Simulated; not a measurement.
Exchange energies: the exact (Fock) value of the Kohn-Sham orbitals and density-functional approximations, as 100 (|E| - |E exact|)/|E exact|, negative where the magnitude is too small. Species: Hs+ [Rn] 5f14 6d5 7s2; Am42+ [Kr] 4d10 4f7; Re [Xe] 4f14 5d5 6s2; Ca [Ar] 4s2. Calculated with a radial shooting solver on a logarithmic mesh with Libxc functionals: non-relativistic Kohn-Sham, LDA (Slater exchange, Perdew-Wang correlation), spin-polarised, spherical densities, point nucleus. Every spin shell is full or empty, so the densities are truly spherical. Functionals are evaluated on that one density, not self-consistently.

functional            Hs+     Am42+        Re        Ca
exact (hartree)  -560.999  -389.243  -309.829  -35.1351
LDA                 -3.32     -4.15     -3.80     -7.33
B88                 +0.04     -0.07     +0.18     +0.04
PBE                 -0.33     -0.50     -0.23     -0.46
revPBE              -0.27     -0.37     -0.14     -0.13
PW86                -0.49     -0.52     -0.24     +0.47
WC                  -0.55     -0.83     -0.52     -1.39
B86b                -0.03     -0.15     +0.12     +0.13
SCAN                -0.04     -0.07     +0.15     +0.28
MS2                 -0.69     -0.79     -0.56     +0.01

Timing: 4 timed runs behind this took 0.16 to 0.39 s of wall time each, on one thread (processor not recorded).
